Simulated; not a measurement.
The gradient vanishes at this geometry of InH3 (point group D3h).

```xyz
4

In     0.0000     0.0000     0.0001
H      1.7365     0.0000     0.0000
H     -0.8683     1.5039     0.0000
H     -0.8683    -1.5039     0.0000
```
Charge 0, spin multiplicity 1.

Task: Minimum or saddle, according to PBE-D3(BJ)/def2-TZVP with def2 ECPs, restricted?

Result: Minimum. Modes (cm⁻¹): 579, 579, 606, 1751, 1755, 1755. The finite-difference Hessian keeps the D3 coordination weights fixed.
